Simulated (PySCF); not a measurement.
C2H5FO2Si, SMILES FC1([SiH3])OCO1. Heavy atoms are numbered as in [F:1][C:2]1([SiH3:3])[O:4][CH2:5][O:6]1. Hydrogens are named by the atom that carries them.

Coordinates come from a PBE0-D3(BJ)/def2-SVP optimisation. The structure was generated by enumeration, and PubChem lists no compound with its InChIKey, so it may never have been made.

Calculation: B3LYP/pcSseg-1 run with PySCF.

GIAO shieldings, no solvent; atoms alike by connectivity are averaged. δ = σ(ref) − σ: ¹⁹F against CFCl3 (σ = 161.7 ppm); ¹³C against TMS (σ = 181.3 ppm); ²⁹Si against TMS (σ = 338.7 ppm); ¹⁷O against H2O (σ = 333.8 ppm); ¹H against TMS (σ = 31.68 ppm), references at their B3LYP-D3(BJ)/def2-TZVP geometries, non-relativistic.

```tsv
atoms	nucleus	count	δ (ppm)
F1	¹⁹F	1	-50.4
C2	¹³C	1	(withheld)
C5 (CH2)	¹³C	1	(withheld)
Si3 (SiH3)	²⁹Si	1	(withheld)
O4	¹⁷O	2	130.3
H on C5	¹H	2	6.49
H on Si3	¹H	3	4.16
```

Task: Fill in the missing entries. (The exact figures need the calculation; the answer reports its results.)

Result: 
- C2, δ (ppm): 144.8
- C5 (CH2), δ (ppm): 108.2
- Si3 (SiH3), δ (ppm): -74.3
